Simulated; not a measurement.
```yaml
crystal:
  periodic: [false, false, false]
  atoms:
    - {symbol: C, position_ang: [4.117874, 1.824405, 1.025566]}
    - {symbol: C, position_ang: [3.199478, 0.996078, 0.152787]}
    - {symbol: O, position_ang: [2.318086, 1.456674, -0.549605]}
    - {symbol: S, position_ang: [3.521082, -0.775766, 0.285122]}
    - {symbol: C, position_ang: [2.179097, -1.384974, -0.794655]}
    - {symbol: C, position_ang: [0.812396, -1.414140, -0.112956]}
    - {symbol: C, position_ang: [-0.288017, -1.936710, -1.041277]}
    - {symbol: C, position_ang: [-1.696227, -1.902702, -0.414209]}
    - {symbol: C, position_ang: [-2.153441, -0.508853, -0.060525]}
    - {symbol: C, position_ang: [-2.023367, 0.005372, 1.240041]}
    - {symbol: F, position_ang: [-1.512011, -0.767404, 2.213135]}
    - {symbol: C, position_ang: [-2.415001, 1.313267, 1.568795]}
    - {symbol: F, position_ang: [-2.283348, 1.772891, 2.816747]}
    - {symbol: C, position_ang: [-2.936747, 2.147400, 0.566180]}
    - {symbol: F, position_ang: [-3.307294, 3.394964, 0.861316]}
    - {symbol: C, position_ang: [-3.073895, 1.665466, -0.746864]}
    - {symbol: F, position_ang: [-3.573512, 2.457817, -1.699240]}
    - {symbol: C, position_ang: [-2.673290, 0.352886, -1.041048]}
    - {symbol: F, position_ang: [-2.803047, -0.086355, -2.304119]}
    - {symbol: H, position_ang: [4.169521, 2.854533, 0.624824]}
    - {symbol: H, position_ang: [5.132094, 1.383572, 1.093097]}
    - {symbol: H, position_ang: [3.698458, 1.867496, 2.053073]}
    - {symbol: H, position_ang: [2.501739, -2.393139, -1.126483]}
    - {symbol: H, position_ang: [2.159240, -0.715285, -1.679102]}
    - {symbol: H, position_ang: [0.861406, -2.032106, 0.809003]}
    - {symbol: H, position_ang: [0.566499, -0.380825, 0.208115]}
    - {symbol: H, position_ang: [-0.298762, -1.340462, -1.979528]}
    - {symbol: H, position_ang: [-0.064209, -2.983547, -1.342254]}
    - {symbol: H, position_ang: [-2.420793, -2.344006, -1.127709]}
    - {symbol: H, position_ang: [-1.714018, -2.526549, 0.501742]}
basis:
  gaussian: {orbitals: 6-31G, final_grid: {core_spheres: 1, valence_spheres: 1, degree: 5}}
magnetization: {spin_polarized: true, initial_magnetization: 0}
hamiltonian: {xc: {name: wB97M-V}}
correlation: {electrons: all}
accuracy: high
scf: {lower_state_search: off}
```

```sh
$ dft run in.yaml --threads 2 --pin off --events-out ev --progress --plain --max-ram 32768MiB --backend cuda --devices 0, --max-vram 18GiB
```

**Question.** Predict how the program answers.

**Answer.** The program refused the input.
```
Error: invalid value for `correlation`: name a method or an active space
```

The run behind this (30 atoms in its input) lasted 0.05 s of wall time on one NVIDIA H100 GPU, with 2 threads of AMD EPYC 7R13. The host and GPU were shared, and the program was a development build.
